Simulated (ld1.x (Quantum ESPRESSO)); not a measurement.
# LDA (PZ) TM dataset for nickel, scalar-relativistic all-electron reference.

The input file (ld1.x (Quantum ESPRESSO) 7.5):

```
&input
   title='Ni', zed=28., rel=1, dft='PZ', iswitch=3,
   config='[Ar] 3d8.5 4s1.5 4p0',
   nld=3, rlderiv=2.45, eminld=-7.0, emaxld=5.0, deld=0.02
 /
 &inputp
   pseudotype=2, tm=.true., lloc=-1, rcloc=0.95,
   nlcc=.true., new_core_ps=.true., rcore=0.60,
   file_pseudopw='Ni.UPF', file_wfcaegen='ae.wfc', file_wfcncgen='nc.wfc', file_beta='beta', file_chi='chi'
 /
3
4S  1  0   1.50   0.00  2.25  2.25  0.0
3P  2  1   6.00   0.00  0.90  0.90  0.0
3D  3  2   8.50   0.00  1.00  1.00  0.0
 &test
   configts(1)='3p6 3d8.5 4s1.5 4p0'
 /
```

Command:

```bash
ld1.x < Ni.in > Ni.out
```

Output (shortened: banner, matrices, multipoles, cross overlaps and the repeated all-electron block are left out):

```
Program LD1 v.7.5
     --------------------------- All-electron run ----------------------------

     Ni
     scalar relativistic calculation

     atomic number is 28.00
     dft =PZ   lsd =0 sic =0 latt =0  beta=0.20 tr2=1.0E-14
     Exchange-correlation= PZ
                           (   1   1   0   0   0   0   0)
     mesh =1195 r(mesh) =  98.77016 a.u. xmin = -7.00 dx = 0.01250
     1 Ry =  13.60569312 eV, c = 137.03599908

     n l     nl                  e(Ry)          e(Ha)          e(eV)
     1 0     1S 1( 2.00)      -602.1330      -301.0665     -8192.4373
     2 0     2S 1( 2.00)       -71.7951       -35.8975      -976.8218
     2 1     2P 1( 6.00)       -61.8256       -30.9128      -841.1806
     3 0     3S 1( 2.00)        -7.9229        -3.9615      -107.7970
     3 1     3P 1( 6.00)        -5.0438        -2.5219       -68.6248
     3 2     3D 1( 8.50)        -0.5038        -0.2519        -6.8550
     4 0     4S 1( 1.50)        -0.3877        -0.1939        -5.2750
     4 1     4P 1( 0.00)        -0.0794        -0.0397        -1.0807

     final scf error:  8.6E-15 reached in  25 iterations

     Etot =   -3036.200223 Ry,   -1518.100112 Ha,  -41309.608498 eV

     Ekin =    3077.025274 Ry,    1538.512637 Ha,   41865.061611 eV
     Encl =   -7297.414099 Ry,   -3648.707049 Ha,  -99286.376817 eV
     Eh   =    1305.835796 Ry,     652.917898 Ha,   17766.801116 eV
     Exc  =    -121.647195 Ry,     -60.823598 Ha,   -1655.094407 eV

     normalization and overlap integrals

     s(1S/1S) =  1.000000  <r> =   0.0542  <r2> =    0.0039  r(max) =   0.0353
     s(2S/2S) =  1.000000  <r> =   0.2454  <r2> =    0.0711  r(max) =   0.2055
     s(2P/2P) =  1.000000  <r> =   0.2155  <r2> =    0.0570  r(max) =   0.1641
     s(3S/3S) =  1.000000  <r> =   0.7431  <r2> =    0.6388  r(max) =   0.6410
     s(3P/3P) =  1.000000  <r> =   0.7825  <r2> =    0.7248  r(max) =   0.6491
     s(3D/3D) =  1.000000  <r> =   1.0572  <r2> =    1.5547  r(max) =   0.6331
     s(4S/4S) =  1.000000  <r> =   2.8796  <r2> =    9.7283  r(max) =   2.2655
     s(4P/4P) =  1.000000  <r> =   4.5182  <r2> =   24.9467  r(max) =   3.3377

     ------------------------ End of All-electron run ------------------------

     --------------------- Generating NC pseudopotential ---------------------

      Generating local potential from pseudized AE potential:
      Matching radius rcloc =   0.9500

      Local pseudo, rcloc= 0.944 Estimated cut-off energy=    27.88 Ry

      Computing core charge for nlcc:

       r > 0.60 : true rho core
      Core charge pseudized with two Bessel functions
      Integrated core pseudo-charge :   2.98

      Wfc   4S  rcut= 2.266  Using Troullier-Martins method

      Wfc   3P  rcut= 0.898  Using Troullier-Martins method

      Wfc   3D  rcut= 0.993  Using Troullier-Martins method

     ------------------- End of pseudopotential generation -------------------

     Computing logarithmic derivative in   2.45730
     Computing logarithmic derivative in   2.45730
     Computing the partial wave expansion
     R is outside the sphere for l=    0 j= 0.00
     R is outside the sphere for l=    1 j= 0.00
     R is outside the sphere for l=    2 j= 0.00

     ---------------------- Testing the pseudopotential ----------------------

     Ni
     scalar relativistic calculation

     atomic number is 28.00   valence charge is 16.00
     dft =PZ   lsd =0 sic =0 latt =0  beta=0.20 tr2=1.0E-14
     mesh =1195 r(mesh) =  98.77016 xmin = -7.00 dx = 0.01250

     n l     nl             e AE (Ry)        e PS (Ry)    De AE-PS (Ry)
     2 1     3P   1( 6.00)       -5.04383       -5.04394        0.00011
     3 2     3D   1( 8.50)       -0.50383       -0.50383       -0.00000
     1 0     4S   1( 1.50)       -0.38770       -0.38771        0.00000
     3 1     4P   1( 0.00)       -0.07943       -0.07931       -0.00012

     eps = 3.8E-15  iter =  7

     Etot =   -3036.200223 Ry,   -1518.100112 Ha,  -41309.608498 eV
     Etotps =  -259.945096 Ry,    -129.972548 Ha,   -3536.733204 eV

     Ekin =     187.150214 Ry,      93.575107 Ha,    2546.308383 eV
     Encl =    -606.703801 Ry,    -303.351900 Ha,   -8254.625729 eV
     Ehrt =     226.709109 Ry,     113.354554 Ha,    3084.534559 eV
     Ecxc =     -36.099211 Ry,     -18.049605 Ha,    -491.154786 eV
     (Ecc =      -4.688240 Ry,      -2.344120 Ha,     -63.786749 eV)
     Epseu=     -31.001407 Ry,     -15.500704 Ha,    -421.795632 eV

     ---------------------- End of pseudopotential test ----------------------
```

Note: ghost state, extra bound levels that the all-electron valence spectrum of the same l lacks: s at -163.1 eV. A true bound ghost makes a file unfit for plane-wave use.

Generation and configuration tests took about 1.8 s on one core of a shared server CPU.

Transferability test of the new file with ld1.x, input:

```
&input
   title='Ni', zed=28., rel=1, dft='PZ', iswitch=2,
   config='[Ar] 3d8.5 4s1.5 4p0'
 /
 &test
   file_pseudo='Ni.UPF', nconf=10,
   configts(1)='3p6 3d8.5 4s1.5 4p0',
   configts(2)='3p6 3d8 4s2 4p0',
   configts(3)='3p6 3d8 4s1 4p0',
   configts(4)='3p6 3d8 4s0 4p0',
   configts(5)='3p6 3d7 4s2 4p0',
   configts(6)='3p6 3d8 4s1 4p1',
   configts(7)='3p6 3d7 4s0 4p0',
   configts(8)='3p5 3d8 4s2 4p0',
   configts(9)='3p6 3d8.5 4s1.5 4p0', lsdts(9)=1,
   configts(10)='3p6 3d8 4s2 4p0', lsdts(10)=1
 /
```

```bash
ld1.x < Ni.test.in > Ni.test.out
```

Pseudopotential blocks of its output, shortened (energy terms left out):

```
     ---------------------- Testing the pseudopotential ----------------------

     n l     nl             e AE (Ry)        e PS (Ry)    De AE-PS (Ry)
     2 1     3P   1( 6.00)       -5.04383       -5.04394        0.00011
     3 2     3D   1( 8.50)       -0.50383       -0.50383       -0.00000
     1 0     4S   1( 1.50)       -0.38770       -0.38771        0.00000
     3 1     4P   1( 0.00)       -0.07943       -0.07931       -0.00012

     eps = 1.6E-15  iter =  6

     Etot =   -3036.200223 Ry,   -1518.100112 Ha,  -41309.608498 eV
     Etotps =  -259.945096 Ry,    -129.972548 Ha,   -3536.733205 eV

     ---------------------- End of pseudopotential test ----------------------

          ---------------------- Testing the pseudopotential ----------------------

     n l     nl             e AE (Ry)        e PS (Ry)    De AE-PS (Ry)
     2 1     3P   1( 6.00)       -5.23728       -5.24187        0.00460
     3 2     3D   1( 8.00)       -0.67162       -0.67419        0.00256
     1 0     4S   1( 2.00)       -0.43115       -0.42989       -0.00126
     3 1     4P   1( 0.00)       -0.09863       -0.09873        0.00010

     eps = 2.0E-16  iter = 11

     Etot =   -3036.111944 Ry,   -1518.055972 Ha,  -41308.407400 eV
     Etotps =  -259.855947 Ry,    -129.927974 Ha,   -3535.520274 eV
     dEtot_ae =       0.088279 Ry
     dEtot_ps =       0.089149 Ry,   Delta E=      -0.000870 Ry

     ---------------------- End of pseudopotential test ----------------------

          ---------------------- Testing the pseudopotential ----------------------

     n l     nl             e AE (Ry)        e PS (Ry)    De AE-PS (Ry)
     2 1     3P   1( 6.00)       -5.91349       -5.91336       -0.00013
     3 2     3D   1( 8.00)       -1.34216       -1.34155       -0.00061
     1 0     4S   1( 1.00)       -0.99315       -0.99233       -0.00081
     3 1     4P   1( 0.00)       -0.57324       -0.57275       -0.00049

     eps = 6.1E-15  iter =  8

     Etot =   -3035.406302 Ry,   -1517.703151 Ha,  -41298.806649 eV
     Etotps =  -259.151431 Ry,    -129.575716 Ha,   -3525.934844 eV
     dEtot_ae =       0.793921 Ry
     dEtot_ps =       0.793665 Ry,   Delta E=       0.000256 Ry

     ---------------------- End of pseudopotential test ----------------------

          ---------------------- Testing the pseudopotential ----------------------

     n l     nl             e AE (Ry)        e PS (Ry)    De AE-PS (Ry)
     2 1     3P   1( 6.00)       -6.69209       -6.68745       -0.00464
     3 2     3D   1( 8.00)       -2.10990       -2.10696       -0.00295
     1 0     4S   1( 0.00)       -1.60533       -1.60838        0.00305
     3 1     4P   1( 0.00)       -1.10670       -1.10701        0.00031

     eps = 5.5E-15  iter =  7

     Etot =   -3034.108361 Ry,   -1517.054180 Ha,  -41281.147256 eV
     Etotps =  -257.852733 Ry,    -128.926367 Ha,   -3508.265157 eV
     dEtot_ae =       2.091863 Ry
     dEtot_ps =       2.092363 Ry,   Delta E=      -0.000500 Ry

     ---------------------- End of pseudopotential test ----------------------

          ---------------------- Testing the pseudopotential ----------------------

     n l     nl             e AE (Ry)        e PS (Ry)    De AE-PS (Ry)
     2 1     3P   1( 6.00)       -6.41036       -6.42212        0.01177  !
     3 2     3D   1( 7.00)       -1.78628       -1.79245        0.00617  !
     1 0     4S   1( 2.00)       -1.12277       -1.11688       -0.00589  !
     3 1     4P   1( 0.00)       -0.65964       -0.65905       -0.00059

     eps = 3.7E-15  iter = 10

     Etot =   -3034.906108 Ry,   -1517.453054 Ha,  -41292.001163 eV
     Etotps =  -258.645567 Ry,    -129.322784 Ha,   -3519.052219 eV
     dEtot_ae =       1.294115 Ry
     dEtot_ps =       1.299529 Ry,   Delta E=      -0.005413 Ry

     ---------------------- End of pseudopotential test ----------------------

          ---------------------- Testing the pseudopotential ----------------------

     n l     nl             e AE (Ry)        e PS (Ry)    De AE-PS (Ry)
     2 1     3P   1( 6.00)       -5.38168       -5.38218        0.00050
     3 2     3D   1( 8.00)       -0.81217       -0.81199       -0.00018
     1 0     4S   1( 1.00)       -0.52244       -0.52186       -0.00058
     3 1     4P   1( 1.00)       -0.16628       -0.16622       -0.00006

     eps = 7.1E-15  iter = 14

     Etot =   -3035.767989 Ry,   -1517.883994 Ha,  -41303.727647 eV
     Etotps =  -259.512929 Ry,    -129.756465 Ha,   -3530.853280 eV
     dEtot_ae =       0.432235 Ry
     dEtot_ps =       0.432167 Ry,   Delta E=       0.000068 Ry

     ---------------------- End of pseudopotential test ----------------------

          ---------------------- Testing the pseudopotential ----------------------

     n l     nl             e AE (Ry)        e PS (Ry)    De AE-PS (Ry)
     2 1     3P   1( 6.00)       -8.13124       -8.13304        0.00180
     3 2     3D   1( 7.00)       -3.48270       -3.48250       -0.00020
     1 0     4S   1( 0.00)       -2.46620       -2.47011        0.00391
     3 1     4P   1( 0.00)       -1.86648       -1.86672        0.00024

     eps = 8.1E-15  iter =  9

     Etot =   -3031.330247 Ry,   -1515.665124 Ha,  -41243.349100 eV
     Etotps =  -255.076394 Ry,    -127.538197 Ha,   -3470.491139 eV
     dEtot_ae =       4.869976 Ry
     dEtot_ps =       4.868702 Ry,   Delta E=       0.001274 Ry

     ---------------------- End of pseudopotential test ----------------------

          ---------------------- Testing the pseudopotential ----------------------

     n l     nl             e AE (Ry)        e PS (Ry)    De AE-PS (Ry)
     2 1     3P   1( 5.00)       -6.48566       -6.49245        0.00679  !
     3 2     3D   1( 8.00)       -1.84364       -1.85353        0.00988  !
     1 0     4S   1( 2.00)       -1.13042       -1.12297       -0.00745  !
     3 1     4P   1( 0.00)       -0.66325       -0.66237       -0.00088

     eps = 4.9E-17  iter = 10

     Etot =   -3030.274974 Ry,   -1515.137487 Ha,  -41228.991368 eV
     Etotps =  -254.011183 Ry,    -127.005592 Ha,   -3455.998212 eV
     dEtot_ae =       5.925250 Ry
     dEtot_ps =       5.933913 Ry,   Delta E=      -0.008663 Ry

     ---------------------- End of pseudopotential test ----------------------

          ---------------------- Testing the pseudopotential ----------------------

     n l     nl             e AE (Ry)        e PS (Ry)    De AE-PS (Ry)
     2 1     3P   1( 3.00)       -5.09335       -5.09866        0.00531  !
     3 2     3D   1( 5.00)       -0.54910       -0.55213        0.00303
     1 0     4S   1( 1.00)       -0.40655       -0.40609       -0.00046
     3 1     4P   1( 0.00)       -0.08924       -0.08915       -0.00009
     2 1     3P   2( 3.00)       -4.98132       -4.97538       -0.00594  !
     3 2     3D   2( 3.50)       -0.44710       -0.44356       -0.00354
     1 0     4S   2( 0.50)       -0.36384       -0.36450        0.00066
     3 1     4P   2( 0.00)       -0.06715       -0.06710       -0.00005

     eps = 6.0E-15  iter = 19

     Etot =   -3036.243783 Ry,   -1518.121892 Ha,  -41310.201165 eV
     Etotps =  -259.990983 Ry,    -129.995492 Ha,   -3537.357531 eV
     dEtot_ae =      -0.043560 Ry
     dEtot_ps =      -0.045887 Ry,   Delta E=       0.002327 Ry

     ---------------------- End of pseudopotential test ----------------------

          ---------------------- Testing the pseudopotential ----------------------

     n l     nl             e AE (Ry)        e PS (Ry)    De AE-PS (Ry)
     2 1     3P   1( 3.00)       -5.30492       -5.31669        0.01178  !
     3 2     3D   1( 5.00)       -0.73198       -0.73879        0.00681  !
     1 0     4S   1( 1.00)       -0.44254       -0.44054       -0.00200
     3 1     4P   1( 0.00)       -0.10262       -0.10273        0.00011
     2 1     3P   2( 3.00)       -5.15295       -5.14806       -0.00490
     3 2     3D   2( 3.00)       -0.59791       -0.59469       -0.00322
     1 0     4S   2( 1.00)       -0.41875       -0.41841       -0.00034
     3 1     4P   2( 0.00)       -0.09479       -0.09481        0.00002

     eps = 1.6E-15  iter = 18

     Etot =   -3036.178997 Ry,   -1518.089499 Ha,  -41309.319706 eV
     Etotps =  -259.928033 Ry,    -129.964016 Ha,   -3536.501050 eV
     dEtot_ae =       0.021226 Ry
     dEtot_ps =       0.017063 Ry,   Delta E=       0.004163 Ry

     ---------------------- End of pseudopotential test ----------------------
```
